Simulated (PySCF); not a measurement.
## Unknown compound

Molecular formula: C6H12N2. Simulated spectra:

¹H NMR (400 MHz, computed): δ 3.40 (q, 2H), 3.36 (m, 2H), 2.68 (m, 2H), 2.00 (s, 3H), 0.88 (t, 3H).

¹³C{¹H} NMR (computed): δ 143.5 (C), 48.8 (CH2), 48.3 (CH2), 40.0 (CH2), 18.4 (CH3), 9.3 (CH3).

- GIAO PBE0/pcSseg-1 shieldings
- GFN2-xTB structure
- run in PySCF 2.14.0 with density-fitted response routines
- single conformer, no solvent model, non-relativistic, rapidly exchanging positions averaged

Chemical shifts δ = σref − σ; ¹H and ¹³C against TMS, all at this level.

Choose the structure that fits.
A. CCN1CCC(C)=N1
B. C/C=N/N=C(/C)CC
C. C/C=N\N(C)C1CC1

Results:

A. 

- Rings plus π bonds: 2 (1 ring in the answer).
- 6 carbon signals for 6 carbons: no two carbons are equivalent.
- Carbon types of the structure: 1 × C, 3 × CH2, 2 × CH3, which accounts for all hydrogens.
- δC 143.5: C=N carbon.
- δC 48.8, 48.3: sp3 CH2 bonded to N; the inductive effect lowers its shielding.
- δC 40.0: sp3 CH2 in a ring; a saturated carbon with 2 carbon neighbours and no heteroatom attached.
- δC 18.4, 9.3: methyl carbon; saturated and bonded to C and H only.
- δH 3.40, 3.36: hydrogen on an sp3 CH2 bonded to N; its carbon carries N, which withdraws density.

The others: C/C=N/N=C(/C)CC has carbons computed at 140.3, 129.0, 24.8, 24.7, 24.0, 12.3, with a different DEPT pattern; C/C=N\N(C)C1CC1 would give 5 carbon signals, not 6.

Shifts are as computed. Against solution values, carbons near 30 ppm lie about +3 ppm off and those near 130 ppm about +5 ppm. Of 1211 compounds with measured shifts, 218 miss one by over three times the rms of a fit or turn the order of signals round; such compounds aren't used in these exercises. Multiplicities follow the n + 1 count of equivalent neighbours, as no J values were calculated; m marks all less simple cases, F and P coupling included.

Run times: 3 timed runs behind this (PBE0/pcSseg-1 NMR shielding; inputs of 20 atoms) took 30 to 92 s of wall time each, on one thread of Arm Neoverse V1 or Arm Neoverse V2 (where recorded). Some hosts were shared, so the times are rough.
